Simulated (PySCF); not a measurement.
Zero-point energy (kcal/mol) of eight silicon and germanium compounds: PBE-D3(BJ) beside PBE0-D3(BJ), computed with PySCF for isolated molecules in the bases named; differences from unrounded values. The eight are the first of their class met in an unordered collection, after screening for sound electronic states; none was chosen by its value. Each level has its own optimised geometry.

| molecule | basis | PBE0-D3(BJ) |
|---|---|---|
| C2H8GeSe, SMILES CC[Se][GeH3] | def2-SVP | 56.50 |
| C₃H₇FOSi, SMILES C/C(=C\F)[SiH2]O | def2-SVP | 59.48 |
| Si(H)(F)(Br)(vinyl) (C₂H₄BrFSi), SMILES [SiH](Br)(C=C)F | def2-SVP | 35.09 |
| C3H5FSi, SMILES [SiH3]C=C=CF | def2-SVP | 40.36 |
| CH5NO2Si2, SMILES N#CO[Si@H](O)[SiH3] | def2-SVP | 38.67 |
| C₂H₁₀N₂Si₂, SMILES N[Si@H]1NC[SiH2]C1 | def2-SVP | 77.71 |
| CH7ClOSi3, SMILES O[C@H]1[SiH2][Si@@H](Cl)[SiH2]1 | def2-SVP | 48.11 |
| C3H5FOSi, SMILES C#C[Si@H](O)CF | def2-SVP | 45.50 |

### Question
Estimate the PBE-D3(BJ) values and say how PBE-D3(BJ) differs from PBE0-D3(BJ) over the set. (Estimate from the structure and the level; the computed values follow.)

### Answer

| molecule | PBE-D3(BJ) | difference |
|---|---|---|
| C2H8GeSe, SMILES CC[Se][GeH3] | 54.56 | -1.94 |
| C₃H₇FOSi, SMILES C/C(=C\F)[SiH2]O | 57.41 | -2.06 |
| Si(H)(F)(Br)(vinyl) (C₂H₄BrFSi), SMILES [SiH](Br)(C=C)F | 33.88 | -1.21 |
| C3H5FSi, SMILES [SiH3]C=C=CF | 38.86 | -1.50 |
| CH5NO2Si2, SMILES N#CO[Si@H](O)[SiH3] | 37.22 | -1.44 |
| C₂H₁₀N₂Si₂, SMILES N[Si@H]1NC[SiH2]C1 | 75.14 | -2.56 |
| CH7ClOSi3, SMILES O[C@H]1[SiH2][Si@@H](Cl)[SiH2]1 | 46.24 | -1.88 |
| C3H5FOSi, SMILES C#C[Si@H](O)CF | 43.80 | -1.70 |
PBE-D3(BJ) lies below PBE0-D3(BJ) in 8 and above it in 0 of the eight; the mean signed difference is -1.79 and the largest -2.56 kcal/mol.
